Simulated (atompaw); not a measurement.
# Building the PAW (atompaw) potential for praseodymium (PBEsol, scalar-relativistic).

| Property | Result |
| --- | --- |
| Element | praseodymium |
| Generator | atompaw 4.2.0.5 |
| Type | PAW |
| Functional | PBEsol |
| Relativity | scalar-relativistic |
| Frozen core | [Kr] 4d10 5s2 |
| Valence charge | 11 |
| Reference configuration | 4f2 5p6 5d1 6s2 6p0 |
| Partial waves | 6s (bound): rc 3.00 bohr; 6s channel at 1.2 Ry: rc 3.00 bohr; 5p (bound): rc 2.90 bohr; 6p (bound, empty): rc 3.00 bohr; 5d (bound): rc 3.00 bohr; 5d channel at 4 Ry: rc 3.00 bohr; 4f (bound): rc 1.55 bohr; 4f channel at 0.55 Ry: rc 1.55 bohr |
| Local potential | bessel scheme, radius 2.40 bohr |
| Core correction | smooth core density matched at 2.55 bohr |
| Augmentation charge | sinc compensation charge, radius 2.30 bohr; PAW radius 3.00 bohr; waves and projectors: custom polynom vanderbiltortho |

All-electron outer shells of the reference configuration (PBEsol, scalar-relativistic, ld1.x):

```csv
shell,level (eV),outermost node (bohr),outermost maximum (bohr)
4d,-116.78,0.30,0.64
5s,-42.19,0.73,1.33
5p,-23.97,0.79,1.51
4f,-6.26,–,0.68
6s,-3.83,1.77,3.66
5d,-3.02,0.90,2.11
6p,-1.33,2.11,4.82
```

Results:

* Cutoffs needed: 50 Ry and 90 Ry (the cutoffs (Ry, on a coarse ladder) from which the occupation-weighted sum of valence levels, in a spherical-Bessel basis at the reference potential, stays within 10 and 1 mRy of its value at 400 Ry)
* Ghost test: ghost state, extra bound levels that the all-electron valence spectrum of the same l lacks: s at -44.9 eV; a true bound ghost makes a file unfit for plane-wave use (spherical-Bessel basis up to 400 Ry, 20 bohr box)
* Lowest eigenvalue of the overlap operator: 0.37 (s channel)
* Overlap eigenvalues printed by atompaw (projector basis): 0.858, 1.07, 1.68, 3.37, 32.5, 42, 164, 172
* Share of each valence orbital outside the PAW sphere: 6s 81 %, 5p 3 %, 6p 94 %, 5d 39 %, 4f 1 %

Generation and tests took about 13 s on one core of a shared server CPU.
